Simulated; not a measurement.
Ideal-gas functions of CH₅FGeSe, SMILES `C[Se][GeH2][F]` at 400 K and 1 bar, from a frequency run at PBE0-D4/def2-TZVP.

Molar mass 187.62 g/mol, point group C1 (symmetry number 1), electronic degeneracy 1, moments of inertia 94.342, 338.942, 374.975 u Å². Harmonic wavenumbers (cm⁻¹, unscaled): 51, 111, 135, 178, 306, 487, 607, 667, 681, 777, 837, 920, 933, 1309, 1462, 1471, 2156, 2185, 3080, 3180, 3188.

Use S(trans) = R[1.5 ln M + 2.5 ln T − 1.1517]; rotational temperatures θ = 24.2544 K / I; S(rot) = R[ln(√π/σ · √(T³/θAθBθC)) + 1.5]; for each mode x = 1.438777 ν̃/T, S = R[x/(eˣ − 1) − ln(1 − e⁻ˣ)] and H = RT x/(eˣ − 1); 1 cm⁻¹ = 0.0119627 kJ/mol; R = 8.31446 J/(mol·K).

**Question.** By hand: the entropy, in J/(mol·K).

**Answer.** Translation 180.2. Rotation: θ = 0.2571, 0.0716, 0.0647 K, giving 119.9. Vibration, mode by mode: 22.43, 16.00, 14.40, 12.16, 7.92, 4.64, 3.30, 2.78, 2.68, 2.04, 1.72, 1.35, 1.30, 0.43, 0.27, 0.26, 0.03, 0.03, 0.00, 0.00, 0.00, in all 93.8. Electronic 0.0. Sum 393.9 J/(mol·K).

**Question.** By hand: H − E and G − E in kJ/mol, counted from the electronic energy.

**Answer.** Zero-point energy ½ × 24721 × 0.0119627 = 147.9; thermal vibration 18.5; translation, rotation and pV give 4 RT = 13.3. H − E = 179.7 kJ/mol, and G − E = 179.7 − 400 × 393.9/1000 = 22.1 kJ/mol.

Vibration gives 24 % of the entropy, 52.8 J/(mol·K) of it from the modes under 150 cm⁻¹: soft modes count most, and the harmonic formula is weakest for them. The sum counts one conformer and one mirror image; others add a mixing term.

Wall times of runs on this molecule (9 atoms): PBE0-D4/def2-TZVP relaxation, 24 s; PBE0-D4/def2-TZVP vibrational analysis, 93 s. They ran on 4 threads of Intel Xeon Platinum 8581C. The hosts were shared, so the times are rough. The program was a development build.
